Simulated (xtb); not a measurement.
Intended: H4F4Ga2N2, singlet, at a GFN2-xTB geometry (such geometries of metal compounds can be far from the true shape), atoms displaced at random by about 0.06 Å a coordinate, GFN2-xTB in xtb 6.7.1.

Input for xtb:
```
$ xtb mol.xyz --gfn 2 --chrg 0 --uhf 0 --opt --iterations 3 --json

# file mol.xyz
12

Ga     1.34373029     0.00326256    -0.04442034
Ga    -1.36820404    -0.07765916    -0.03936475
N      0.04226080     1.39868693    -0.01406063
H      0.20329815     2.05508354    -0.84793897
H      0.00091927     2.12739079     0.80687722
F      2.23301842    -0.02662444     1.45699493
F      2.16446430    -0.04612517    -1.56301615
N     -0.10153729    -1.43645516    -0.09360194
H     -0.07746654    -1.95070543    -0.75293625
H     -0.03616578    -2.03685085     0.84824150
F     -2.17787160     0.09493984     1.53082306
F     -2.21508369     0.11143168    -1.50357377
```

The log (banner, timings and long lists left out):

```
          :  Broyden damping             0.4000000          :
          :  net charge                          0          :
          :  unpaired electrons                  0          :
          ...................................................

 iter      E             dE          RMSdq      gap      omega  full diag
   1    -29.5067835 -0.295068E+02  0.131E+01    5.17       0.0  T
   2    -29.6013400 -0.945565E-01  0.120E+01    5.54       1.0  T
   3    -29.6085068 -0.716681E-02  0.818E+00    5.52       1.0  T

   *** convergence criteria cannot be satisfied within 3 iterations ***

         #    Occupation            Energy/Eh            Energy/eV
      -------------------------------------------------------------
         1        2.0000           -0.8224176             -22.3791
       ...           ...                  ...                  ...
        18        2.0000           -0.5069193             -13.7940
        19        2.0000           -0.5034904             -13.7007
        20        2.0000           -0.5004851             -13.6189
        21        2.0000           -0.4982759             -13.5588
        22        2.0000           -0.4947677             -13.4633
ERROR STOP

Error termination. Backtrace:
        23        2.0000           -0.4933557             -13.4249
        24        2.0000           -0.4844996             -13.1839 (HOMO)
        25                         -0.2817272              -7.6662 (LUMO)
        26                         -0.2324005              -6.3239
        27                         -0.1026639              -2.7936
        28                         -0.0921279              -2.5069
        29                         -0.0640533              -1.7430
       ...                                ...                  ...
        46                          1.9955680              54.3022
      -------------------------------------------------------------
                  HL-Gap            0.2027723 Eh            5.5177 eV
             Fermi-level           -0.3831134 Eh          -10.4250 eV

########################################################################
[ERROR] Program stopped due to fatal error
-3- Single point calculation terminated
-2- xtb_calculator_singlepoint: Electronic structure method terminated
-1- scf: Self consistent charge iterator did not converge
########################################################################

abnormal termination of xtb
```

Q: What went wrong, and how is it mended?

A: --iterations 3 is too few SCF cycles. The run doesn't converge: `-1- scf: Self consistent charge iterator did not converge`. Mend: leave the default.
```diff
-$ xtb mol.xyz --gfn 2 --chrg 0 --uhf 0 --opt --iterations 3 --json
+$ xtb mol.xyz --gfn 2 --chrg 0 --uhf 0 --opt --json
```
The mended run converges to -29.53040 Eh.
